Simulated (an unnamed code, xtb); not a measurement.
Stretching the Ge3–H4 bond in BeFGeH3 (SMILES [F][Be][GeH3]) (multiplicity 1 held, fragments rigid). Energies count from the point at 1.542 Å.
Geometry at that point (charge 0, multiplicity 1):
```xyz
6

Be    -0.347     0.988    -0.897
F     -0.692     1.971    -1.789
Ge     0.205    -0.584     0.530
H      1.108    -1.659    -0.108
H      0.975    -0.026     1.744
H     -1.028    -1.321     1.092
```

R- and RO- levels are restricted; in cc, def2 and unpolarised 6-31G sets they are followed outwards from rest. Unrestricted levels (U-) break spin symmetry where that is lower. Active spaces are followed from a long bond inwards. Levels need not reach the same state.

Correlated levels freeze the cores. Filled d and f shells under p-block atoms count as core.

Programs: unnamed code (Gaussian basis) for Hartree–Fock, density functionals and correlated methods; xtb for the GFN methods.  The GFN methods have no spin term and hold the electronic entropy of 300 K.

| level | energy at R = 4.936 Å (kJ/mol) |
|---|---|
| GFN2-xTB | 376.8 |
| R-MP2/cc-pVDZ | 457.6 |
| R-SCS-MP2/cc-pVDZ | [?] |
| U-SCS-MP2/cc-pVDZ | 334.6 |
| U-CCSD/cc-pVDZ | 335.6 |
| R-CCSD(T)/cc-pVDZ | 299.4 |
| R-CCSDT/cc-pVDZ | 338.5 |
| SC-NEVPT2 on CASSCF(2,2)/cc-pVDZ | [?] |
| FIC-MRCISD+Q on CASSCF(2,2)/cc-pVDZ | 337.6 |

At this distance R-CCSD(T) lies well below R-CCSDT, U-CCSD and FIC-MRCISD+Q: its perturbative triples on a closed-shell reference break down as the bond breaks, so its value is a failure of the method and not the bond's true energy.

Question: Some entries are withheld; supply them.

Answer: 
- R-SCS-MP2/cc-pVDZ, energy at R = 4.936 Å (kJ/mol): 417.3
- SC-NEVPT2 on CASSCF(2,2)/cc-pVDZ, energy at R = 4.936 Å (kJ/mol): 324.5

Doubts at one or more of the structures used: a restricted determinant that unrestricted orbitals would lower (R-MP2/cc-pVDZ, R-SCS-MP2/cc-pVDZ, R-CCSD(T)/cc-pVDZ, R-CCSDT/cc-pVDZ); a spin-contaminated determinant (U-SCS-MP2/cc-pVDZ, U-CCSD/cc-pVDZ); other coupled-cluster roots lie near (R-CCSD(T)/cc-pVDZ, R-CCSDT/cc-pVDZ); T1 above 0.05 (R-CCSD(T)/cc-pVDZ, R-CCSDT/cc-pVDZ).

The unnamed code is a program for electronic structure.
